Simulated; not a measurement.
Values are calculated unless marked as measured or tabulated.
All-electron atom: Tl+ in [Hg]. Level of theory: Dirac Kohn-Sham, XLYP, spin-unpolarised, spherical densities, finite nucleus; Fermi nuclear charge, rms radius 5.4759 fm (a radial shooting solver on a logarithmic mesh with Libxc functionals).

Normalised radial functions P(r) = r R(r) (large component), r in bohr:

```
   r/bohr * 4f7/2, o 5d3/2 (the largest magnitude, 1.47, reaches the edge; | marks zero, & curves that meet)
 0.001843                             &
 0.002931                             &
   0.0047                             &
 0.007474                             &
  0.01189                             &
  0.01906                             &
  0.03031                             *o
  0.04821                             |* o
  0.07728                             |  * o
   0.1229                             |    o  *
   0.1955                            o|                 *
   0.3134                    o        |                          *
   0.4984                           o |                       *
   0.7927                             |           *o
    1.271                             |  *             o
    2.021                             *        o
    3.215                             * o
    5.154                             &
    8.197                             &
```

4f7/2: eigenvalue -118.79 eV, 0 radial nodes, <r> = 0.471 bohr, 90 % of the charge inside 0.751 bohr. 5d3/2: eigenvalue -23.938 eV, 2 radial nodes at r = 0.183, 0.527 bohr, <r> = 1.35 bohr, 90 % of the charge inside 2.07 bohr.

The calculation behind this took 0.18 s (wall time) on one thread (processor not recorded).
